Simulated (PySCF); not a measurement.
C2H12SSi4.
Z-matrix (Å and degrees, GFN2-xTB geometry), rows numbered from 1:
```
C 
C   1  1.5275
Si  2  1.9454  1  113.21
Si  3  2.3479  2   87.10  1   122.37
S   4  2.1868  3  119.13  2  -117.38
Si  5  2.1281  4  105.17  3    44.93
Si  2  1.9457  1  113.22  3   118.26
H   1  1.0892  2  111.05  3    60.68
H   1  1.0893  2  110.98  3  -179.24
H   1  1.0890  2  110.86  3   -59.29
H   2  1.0939  1  106.76  3  -120.98
H   3  1.4680  2  111.33  1  -119.35
H   3  1.4695  2  110.95  1    -2.01
H   4  1.4647  3  121.63  2   122.66
H   6  1.4587  5  108.69  4   -69.24
H   6  1.4594  5  108.44  4    50.43
H   6  1.4515  5  103.99  4   170.61
H   7  1.4694  2  110.99  1     2.27
H   7  1.4680  2  111.24  1   119.24
```

Probes without a nucleus sit at each ring's centroid and 1 Å off its mean plane on both sides; NICS is minus the shielding there, NICSzz its component along the normal. Level: GIAO PBE0/pcSseg-1 (PySCF, non-relativistic, gas phase) on the GFN2-xTB geometry, one conformer.

Ring bond lengths (Å), with Mayer bond orders in brackets: C2–Si3 1.945 (0.85), Si3–Si4 2.348 (0.82), Si4–Si7 2.348 (0.81), Si7–C2 1.946 (0.85).

Question: Give the NICS values of each ring in ppm.

Answer: 
| ring | type | NICS(0) | NICS(1), two faces | NICS(1)zz, two faces | rms pucker (Å) | centre to ring atoms, mean (Å) |
| --- | --- | --- | --- | --- | --- | --- |
| C2–Si3–Si4–Si7 | 4-membered ring with 3 Si; formal bonds all single | 0.5 | -1.9 / -0.2 | 2.8 / 6.0 | 0.01 | 1.51 |

Question: What can be read from them?

Answer: 
- C2–Si3–Si4–Si7: mean NICS(1)zz 4.4 ppm, deshielded. C2, Si3, Si4, Si7 have four or more neighbours, so the value isn't read as a sign of a π ring current. The two faces differ by 3.2 ppm, so no symmetry operation interchanges them.

Question: At the second NICS(1) probe listed for ring C2–Si3–Si4–Si7, 1 Å off the ring, how large is the induced field along the normal in 11.7 T applied along it?

Answer: NICSzz × B0 = 6.0 ppm × 11.7 T = 70 μT, along the applied field.

Question: What are the shieldings of the ring atoms and their hydrogens in the same run (means over atoms taken as equivalent)?

Answer: 
```
   atoms                  environment  σ isotropic (ppm)
      C2  sp3 carbon bound to silicon              180.5
Si3 (×2)                 SiH2 silicon              391.3
     Si4                  SiH silicon              366.7
     H11             methine hydrogen              30.32
H12 (×2)                Si–H hydrogen              27.00
H13 (×2)                Si–H hydrogen              27.12
     H14                Si–H hydrogen              25.92
```

The PBE0/pcSseg-1 NMR shielding run behind this (19 atoms in its input) took 79 s of wall time on one thread of Arm Neoverse N1, with a peak memory of 1 GiB. The host was shared, so the time is rough.
